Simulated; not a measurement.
`N#[C][Sn]([F])([Cl])[Cl]` + NH₃ → `[NH2][Sn]([F])([Cl])[Cl]` + `C#N` at 500 K and 1 bar (ligand exchange at the Sn–C bond).

Isolated molecules relaxed with PBE0-D4/def2-TZVP; ΔE leaves out vibrations. CCSD(T)/CBS is the MP2 limit (def2-TZVPP, def2-QZVPP) plus CCSD(T) − MP2 in def2-TZVPP, frozen cores. This one scheme is used for every species. Elements past krypton have def2 core potentials. For Sn outer-core shells are correlated without core-valence functions, which leaves a few kJ/mol of doubt a bond. Each species was taken in one conformer, which may not be the lowest.

```tsv
species	CCSD(T)/CBS energy (Eh)	H − E (kJ/mol)	S (J/(mol·K))
`N#[C][Sn]([F])([Cl])[Cl]`	-1326.22933	79.7	453.7
NH₃	-56.50880	108.2	211.8
`[NH2][Sn]([F])([Cl])[Cl]`	-1289.42050	125.4	451.6
`C#N`	-93.32098	60.1	220.8
```

H − E and S are ideal-gas, rigid-rotor, harmonic terms from PBE0-D4/def2-TZVP, for one conformer and one mirror image of each species. 1 Eh = 2625.50 kJ/mol, R = 8.31446 J/(mol·K).

Problem. By hand: ΔE, ΔH, ΔS and ΔG.

Solution. ΔE = (-1289.42050) + (-93.32098) − (-1326.22933) − (-56.50880) = -0.00335 Eh = -8.8 kJ/mol. Δ(H − E) = 125.4 + 60.1 − 79.7 − 108.2 = -2.4, so ΔH = -11.2 kJ/mol. ΔS = 451.6 + 220.8 − 453.7 − 211.8 = 6.9 J/(mol·K). ΔG = -11.2 − 500 × (6.9)/1000 = -14.6 kJ/mol.

Problem. By hand: the equilibrium constant, and the temperature at which ΔG would vanish if ΔH and ΔS stayed fixed.

Solution. log₁₀ K = −ΔG/(RT ln 10) = 1.5. ΔH and −TΔS have one sign here, so there is no such temperature.

The number of gas molecules stays the same, so ΔS is small and ΔH decides. A doubt of 5 kJ/mol in ΔE shifts log₁₀ K by 0.5 here. Other conformers and mirror images would add mixing entropy, several J/(mol·K) or more a flexible species. Modes under 60 cm⁻¹, often nearly free rotors, make the harmonic entropy too high. These are equilibria of isolated gas molecules and say nothing of rates. Largest T1 diagnostic: 0.014 (customary marks: 0.02 for closed shells, 0.045 for open ones).

ΔS is within the doubt of such terms, so its sign, and with it that verdict, could turn.

Wall times of runs on species here (3 to 7 atoms): PBE0-D4/def2-TZVPP single point (4 runs), 0.3 to 3.5 s each on 2 to 4 threads; CCSD(T)/def2-QZVPP single point (2 runs), 3.6 to 10 s each on 2 threads; PBE0-D4/def2-TZVP relaxation (4 runs), 1.3 s to 2.3 min each on 2 to 4 threads; MP2/def2-QZVPP single point (2 runs), 13 to 17 s each on 4 threads; PBE0-D4/def2-TZVP vibrational analysis (4 runs), 3.6 s to 2.1 min each on 2 to 4 threads; CCSD(T)/def2-TZVPP single point (4 runs), 0.6 s to 3.5 min each on 2 to 4 threads. They ran on various AMD EPYC and Arm Neoverse processors (where recorded). Some hosts were shared, and the program was a development build.
